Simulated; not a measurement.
Results at the PBE0-D4/def2-TZVP geometry: HOMO energy (PBE/def2-TZVPP) -7.10 eV; HOMO–LUMO gap (ωB97M-V/def2-TZVPP) 10.36 eV; LUMO energy (ωB97M-V/def2-TZVPP) -0.02 eV.

Each molecule was computed in one conformer, which needn't be the lowest.

Which molecule gave them?
A. `C[N]1B[SiH2][AlH]1`
B. `CB/C=C/[SiH3]`
C. `CC1([SiH3])BC1`
D. `O[SiH2]N[SiH2][AlH2]`

B. The others give `CC1([SiH3])BC1`: -6.02, 9.96, 0.48; `O[SiH2]N[SiH2][AlH2]`: -5.95, 8.68, -0.47; `C[N]1B[SiH2][AlH]1`: -5.47, 8.59, 0.17.

Wall time of a run on species here: PBE0-D4/def2-TZVP vibrational analysis, 3 min. It ran on 4 threads of Arm Neoverse V1. Shared host; development build.
